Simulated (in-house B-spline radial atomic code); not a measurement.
**Response and correlation of Am77+**

Closed shell [Ne] 3s2 3p6. Computed with an all-electron radial atomic-structure program (B-spline basis): Dirac-Hartree-Fock, relativistic RPA (time-dependent Dirac-Hartree-Fock) for the response and second-order many-body perturbation theory for correlation, no-pair Dirac-Coulomb Hamiltonian, finite nucleus.

```csv
"multipole (bohr³, bohr⁵, bohr⁷)",uncoupled,coupled RPA
dipole,0.001225,0.0012146
quadrupole,1.0022e-05,1.0284e-05
octupole,4.805e-07,?
```

Question: What is the coupled octupole polarisability?

Answer: 5.7615e-07 atomic units, +20 % against the uncoupled value.

Question: Which subshells carry the dipole polarisability?

Answer: 3p3/2 84.3 %, 3p1/2 14.1 %, 3s1/2 1.0 %.

Question: What does the dipole shielding factor come to?

Answer: The dipole shielding factor is 0.190, against the exact N/Z = 18/95 = 0.189 of the non-relativistic theorem.

Dipole polarisability at imaginary frequency:

```
u (Eh)  α(iu) (bohr³)
     0       0.001215
  34.4      0.0005538
   103      0.0001982
   207      9.659e-05
   344      5.292e-05
   689      2.028e-05
  1380      6.626e-06
  3440      1.258e-06
```

Question: What dispersion coefficients follow for two such ions (the dispersion part alone)?

Answer: C6 = (3/π)∫α(iu)²du = 3.795e-05 hartree·bohr⁶ and C8 = 2.923e-06 hartree·bohr⁸.

Second-order correlation energy by the highest angular momentum of the excited pair (hartree): s -0.03678, p -0.2272, d -0.6901, f -0.1389, g -0.05251, h -0.01905, i -0.008555, k -0.004393.

Question: What is the second-order correlation energy at the partial-wave limit?

Answer: The listed waves sum to -1.1776 hartree; extrapolating the increments as (l + 1/2)⁻⁴ gives -1.1866 hartree, -1.79 eV per electron.

Cost: the calculation behind this took 6.6 s of wall time on one thread (processor not recorded).
